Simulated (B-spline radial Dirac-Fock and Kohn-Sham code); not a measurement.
**Scattering functions of Sg⁹⁵⁺**

System: the Sg⁹⁵⁺ ion, configuration [Ne] 3s1 (predicted ground configuration).

Input file task.json (cfg lists n, l and occupation; rrms is the nuclear radius in fm):

```json
{"items": [{
  "Z": 106,
  "q": 95,
  "cfg": [[1, 0, 2], [2, 0, 2], [2, 1, 6], [3, 0, 1]],
  "A": 269,
  "rrms": 5.9666,
  "do": ["scatter"],
  "s": [0.0, 0.05, 0.1, 0.15, 0.2, 0.25, 0.3, 0.35, 0.4, 0.45, 0.5, 0.6, 0.7, 0.8, 0.9, 1.0, 1.1, 1.2, 1.4, 1.6, 1.8, 2.0, 2.5, 3.0, 3.5, 4.0, 5.0, 6.0],
  "pz": [0, 0.1, 0.14, 0.19, 0.27, 0.37, 0.51, 0.71, 0.98, 1.4, 1.9, 2.6, 3.6, 5.0, 6.9, 9.6, 13.0, 18.0, 26.0, 35.0, 49.0],
  "hv_scatter": [1000, 2000, 5000, 8047.8, 10000, 30000, 50000, 100000]
}]}
```

Run with: `python xray_run.py task.json out`

Level of theory: relativistic Hartree-Fock (Dirac-Fock) wave functions, averaged over the configuration; a radial atomic solver. f₀ is the Fourier transform of the spherical electron density, S the Waller-Hartree incoherent function, and s = sin θ/λ. The electron scattering factor follows from the Mott-Bethe formula f_e = 0.023934 Å⁻¹·(Z − f₀)/s².

| s (Å⁻¹) | f₀ | S | f_e (Å) |
| --- | --- | --- | --- |
| 0 | 11.000 | 0.000 | – |
| 0.05 | 10.999 | 0.001 | 909.498 |
| 0.1 | 10.998 | 0.004 | 227.379 |
| 0.15 | 10.995 | 0.008 | 101.060 |
| 0.2 | 10.990 | 0.015 | 56.849 |
| 0.25 | 10.985 | 0.023 | 36.385 |
| 0.3 | 10.978 | 0.033 | 25.269 |
| 0.35 | 10.970 | 0.044 | 18.567 |
| 0.4 | 10.961 | 0.058 | 14.217 |
| 0.45 | 10.951 | 0.073 | 11.234 |
| 0.5 | 10.940 | 0.090 | 9.101 |
| 0.6 | 10.914 | 0.129 | 6.322 |
| 0.7 | 10.883 | 0.174 | 4.646 |
| 0.8 | 10.848 | 0.225 | 3.558 |
| 0.9 | 10.808 | 0.282 | 2.813 |
| 1 | 10.764 | 0.345 | 2.279 |
| 1.1 | 10.716 | 0.412 | 1.885 |
| 1.2 | 10.664 | 0.484 | 1.585 |
| 1.4 | 10.549 | 0.641 | 1.166 |
| 1.6 | 10.419 | 0.811 | 0.894 |
| 1.8 | 10.276 | 0.992 | 0.707 |
| 2 | 10.122 | 1.180 | 0.574 |
| 2.5 | 9.697 | 1.666 | 0.369 |
| 3 | 9.231 | 2.155 | 0.257 |
| 3.5 | 8.743 | 2.633 | 0.190 |
| 4 | 8.250 | 3.097 | 0.146 |
| 5 | 7.289 | 3.988 | 0.095 |
| 6 | 6.399 | 4.830 | 0.066 |

f₀ starts at the number of electrons, 11. The sum of ⟨r²⟩ over the electrons is 0.03281 bohr². For an ion f_e diverges as s goes to zero, because of the net charge.

Values without a named source are computed, but for edge energies of neutral atoms, which are taken from tables.
